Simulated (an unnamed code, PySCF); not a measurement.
Al2(mu-NMe2)2(H)4 (C4H16Al2N2), SMILES C[N](C)[AlH2].C[N](C)[AlH2] (of the two monomers; the molecule is their bridged dimer), neutral, multiplicity 1. Atoms are numbered in the order given.

```xyz
24

Al    -0.6233     1.2456    -0.0037
Al     0.6348    -1.2419    -0.0057
N      0.0026     0.0014    -1.3981
C     -1.0796    -0.5454    -2.2344
C      1.0800     0.5470    -2.2412
H     -1.5153     0.2371    -2.8805
H     -0.7079    -1.3597    -2.8812
H     -1.8826    -0.9517    -1.6026
H      1.5123    -0.2365    -2.8884
H      0.7046     1.3599    -2.8874
H      1.8862     0.9545    -1.6144
H     -2.2170     1.3053    -0.0038
H      0.2808     2.5594    -0.0024
N      0.0023    -0.0010     1.3888
C     -1.0801    -0.5491     2.2239
C      1.0796     0.5432     2.2330
H     -0.7085    -1.3643     2.8696
H     -1.5160     0.2324     2.8711
H     -1.8829    -0.9545     1.5913
H      0.7041     1.3553     2.8803
H      1.5115    -0.2413     2.8792
H      1.8860     0.9514     1.6070
H     -0.2615    -2.5610    -0.0068
H      2.2288    -1.2921    -0.0056
```
Charge 0, spin multiplicity 1.

The structure is a stationary point at ωB97X-D3(BJ)/def2-SVP. The isomer is the one that the SMILES or the coordinates give; other isomers of the formula were not compared.

Two levels are set side by side: PBE-D3(BJ)/def2-SVP (unnamed code) and ωB97X-D3(BJ)/def2-SVP (PySCF). Each level has its own optimised geometry; the coordinates shown are those of the second. Differences are taken from unrounded values.

```
quantity              ωB97X-D3(BJ)  PBE-D3(BJ)  PBE-D3(BJ) minus ωB97X-D3(BJ)
--------------------  ------------  ----------  -----------------------------
mean bond length (Å)         1.447       1.460                          0.013
bond Al1–Al2 (Å)             2.788       2.834                          0.046
bond Al1–N3 (Å)              1.971       1.997                          0.026
bond Al1–N14 (Å)             1.971       1.997                          0.026
bond Al2–N3 (Å)              1.971       1.997                          0.026
bond Al2–N14 (Å)             1.971       1.997                          0.026
bond N3–C4 (Å)               1.473       1.479                          0.006
bond N3–C5 (Å)               1.473       1.479                          0.006
bond N14–C15 (Å)             1.473       1.479                          0.006
bond N14–C16 (Å)             1.473       1.479                          0.006
bond Al1–H12 (Å)             1.595       1.606                          0.011
bond Al1–H13 (Å)             1.595       1.606                          0.011
bond Al2–H23 (Å)             1.595       1.606                          0.011
bond Al2–H24 (Å)             1.595       1.606                          0.011
bond C4–H6 (Å)               1.104       1.113                          0.008
bond C4–H7 (Å)               1.104       1.113                          0.008
bond C4–H8 (Å)               1.100       1.107                          0.008
```

Exact exchange shortens and stiffens bonds; PBE has none. Differences between two approximate levels are no errors against the true value.
